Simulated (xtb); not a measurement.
F$_{2}$La, charge +1, singlet, from a rough starting geometry (GFN-xTB shapes and energies of metal compounds can be far from the true ones) (the multiplicity is a formal guess).

Input for xtb:
```
$ xtb mol.xyz --gfn 2 --chrg 1 --opt vtight --json

# file mol.xyz
3

La     0.92619517     0.66610312     0.17462982
F     -0.94737682     0.62432082    -1.12001134
F     -0.04564347    -1.28844078     0.90721824
```

Estimate the total energy at the end of the optimisation that xtb with GFN2-xTB returns for this input.

-10.2252 Eh

Estimate the HOMO-LUMO gap that GFN2-xTB returns for this input.

1.53 eV
